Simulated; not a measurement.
Problem. Ionisation of the californium ion Cf+, [Rn] 5f10 7s1, to [Rn] 5f10 as the strength of local exchange is varied. All-electron calculation, scalar-relativistic Kohn-Sham, Slater X-alpha exchange (alpha = 2/3 is LDA exchange), no correlation, spin-polarised, spherical densities, point nucleus; open shells are filled with parallel spins first (spin-orbit coupling, left out, can overturn this in heavy ions). Program: a radial shooting solver on a logarithmic mesh with Libxc functionals.

| alpha | E(Cf+) (hartree) | exchange (hartree) | IE (eV) | -e of the level emptied (eV) | <r> of it (bohr) |
|---|---|---|---|---|---|
| 0.554 | -32833.2540 | -417.5105 | 11.439 | 8.638 (7s) | 3.666 |
| 0.667 | -32919.3285 | -504.0742 | 12.126 | 9.353 (7s) | 3.573 |
| 0.818 | -33034.7227 | -620.4805 | 13.083 | 10.363 (7s) | 3.454 |
| 0.825 | -33040.0824 | -625.8971 | 13.129 | 10.411 (7s) | 3.449 |
| 0.954 | -33139.0190 | -726.0384 | 13.981 | 11.321 (7s) | 3.354 |
| 1.038 | -33203.6097 | -791.5735 | 14.551 | 11.934 (7s) | 3.295 |
| ? | -33014.0579 | -599.6048 | 12.909 | 10.178 (7s) | 3.475 |

Which alpha was used in the last row?

Solution. alpha = 0.791. NIST Atomic Spectra Database: 12.0 +/- 0.4 eV (semi-empirical). The Delta-SCF value meets it near alpha = 0.65. Open shells are spherical and high-spin; term and fine-structure splittings are not resolved. Spin-orbit splitting is averaged out at the scalar-relativistic level.

Time and hardware: 14 timed runs behind this needed 0.46 to 0.5 s of wall time each (median 0.47 s), on one thread (processor not recorded).
